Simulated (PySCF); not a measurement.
**Computed properties of oxasilolan-5-one (C3H6O2Si), SMILES O=C1CC[SiH2]O1**

oxasilolan-5-one (C₃H₆O₂Si), SMILES C1CC(O[SiH2]1)=O. The structure is a stationary point at B3LYP-D3(BJ)/def2-SVP. One conformer was computed; it need not be the lowest. All values are computed for the isolated molecule unless a solvent is named; none is compared with measurement here.

**Structure.** All 30 harmonic modes at B3LYP-D3(BJ)/def2-SVP (PySCF) are real, so it is a minimum. With heavy atoms numbered as in [O:1]=[C:2]1[CH2:3][CH2:4][SiH2:5][O:6]1, the shortest bond between them is O1–C2 at 1.196 Å and the longest C4–Si5 at 1.891 Å.

**Vibrations.** The strongest infrared lines (harmonic, unscaled, degenerate partners summed) lie at 1896 cm⁻¹ (405 km/mol, C 64 %, O 36 %), 1130 cm⁻¹ (172 km/mol, H 46 %, C 45 %), 1222 cm⁻¹ (168 km/mol, C 60 %, H 26 %, O 13 %). The softest mode is at 111 cm⁻¹ and the zero-point energy is 54.5 kcal/mol.

**Electronic structure.** r2SCAN/def2-TZVP (PySCF) places the frontier levels at -6.64 and -0.75 eV, a gap of 5.89 eV, and gives a dipole moment of 4.41 D and a mean polarisability of 63.0 bohr³. PBE/def2-TZVP (PySCF) at the same geometry gives -6.33 and -1.06 eV, so its gap is 0.62 eV narrower. An orbital gap is neither the optical nor the fundamental gap.

**Excitations.** TDA-CAM-B3LYP/def2-SVPD (PySCF) has S1 at 5.76 eV (215 nm, f = 0.001, dark); the most intense of the 10 singlets computed lies at 8.45 eV (f = 0.18). T1 (TDA) is at 5.22 eV, 0.54 eV under S1. TDA-PBE/def2-SVPD (PySCF) puts S1 at 5.43 eV. No vertical singlet excitation falls in the visible range (under 3.1 eV).

**NMR.** GIAO shifts at PBE0/pcSseg-1 (PySCF) (non-relativistic, atoms alike by connectivity averaged): ¹³C from 7.9 to 178.5 ppm against TMS; ¹H from 1.5 to 5.4 ppm against TMS; ²⁹Si at 6.1 ppm against TMS.

**Solvation.** SMD-ωB97X/def2-SVP (PySCF) gives -5.7 kcal/mol in water, -6.7 kcal/mol in diethylether, -7.6 kcal/mol in N,N-dimethylformamide (1 M in both phases, gas-phase geometry); of these solvents N,N-dimethylformamide holds the molecule best.
